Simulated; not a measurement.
Reactions of C$_{2}$H$_{6}$AlClO, SMILES `C[CH2][Al]([OH])[Cl]`.

Isolated molecules relaxed with PBE0-D4/def2-TZVP; ΔE leaves out vibrations. CCSD(T)/CBS adds triple-zeta CCSD(T) − MP2 to the extrapolated MP2 energy (def2 sets, frozen cores). This one scheme is used for every species. Functionals use def2-TZVPP. B3LYP here is the variant with VWN-RPA as its local correlation; programs differ in this. No spin–orbit coupling; open shells (•) take unrestricted orbitals. For Br, Ge, Ti outer-core shells are correlated without core-valence functions, which leaves a few kJ/mol of doubt a bond. Scalar relativity is left out up to krypton. One conformer a species, not always the lowest.

| reaction | PBE0-D4 (eV) | B3LYP-D4 (eV) | B2PLYP (eV) | ωB97M-V (eV) | CCSD(T)/CBS(def2) (eV) |
| --- | --- | --- | --- | --- | --- |
| `C[CH2][Al]([OH])[Cl]` → `C[CH2][Al][Cl]`• + `[OH]`• | 5.49 | 5.53 | 5.66 | 5.79 | 5.82 |
| `C[CH2][Al]([OH])[Cl]` + NH₃ → `C[CH2][Al]([NH2])[OH]` + HCl | 0.90 | 0.86 | 0.86 | 0.87 | 0.86 |
| `C[CH2][Al]([OH])[Cl]` + `[OH][Ti]([F])([F])[F]` → `CC[O][Ti]([F])([F])[F]` + `[OH][AlH][Cl]` | 0.56 | 0.49 | 0.48 | 0.58 | 0.54 |
| `C[CH2][Al]([OH])[Cl]` + CH₃OH → `C[O][Al]([OH])[Cl]` + `CC` | -1.33 | -1.44 | -1.47 | -1.38 | -1.40 |
| `C[CH2][Al]([OH])[Cl]` + `C[O][GeH]([OH])[O]C` → `CC[O][GeH]([O]C)[O]C` + `[OH][AlH][Cl]` | 0.81 | 0.75 | 0.77 | 0.80 | 0.81 |
| `C[CH2][Al]([OH])[Cl]` + HBr → `[OH][Al]([Cl])[Br]` + `CC` | -1.66 | -1.65 | -1.70 | -1.65 | -1.69 |
| `C[CH2][Al]([OH])[Cl]` + HBr → `C[CH2][Al]([Cl])[Br]` + H₂O | -0.31 | -0.21 | -0.20 | -0.24 | -0.30 |
| `C[CH2][Al]([OH])[Cl]` + H–F → `[OH][Al]([F])[Cl]` + `CC` | -1.80 | -1.92 | -1.98 | -1.87 | -1.88 |
| `C[CH2][Al]([OH])[Cl]` + H₂ → `C[CH2][AlH][OH]` + HCl | 1.61 | 1.62 | 1.61 | 1.62 | 1.64 |
| `C[CH2][Al]([OH])[Cl]` + H–F → `C[CH2][Al]([OH])[F]` + HCl | -0.14 | -0.24 | -0.26 | -0.21 | -0.19 |

Largest T1 diagnostic: 0.023, for `[OH][Ti]([F])([F])[F]`.

Wall-clock times of runs on species here (2 to 20 atoms): PBE0-D4/def2-TZVPP single point (23 runs), 0.05 to 8 s each on 2 to 6 threads, plus one NVIDIA H100 GPU for 3 of the runs; PBE0-D4/def2-TZVP vibrational analysis (21 runs), 0.15 s to 5.9 min each on 2 to 4 threads, plus one NVIDIA H100 GPU for one of the runs. They ran on various AMD EPYC, Arm Neoverse and Intel Xeon processors (where recorded). Some hosts and some GPUs were shared with other jobs. The program was a development build.
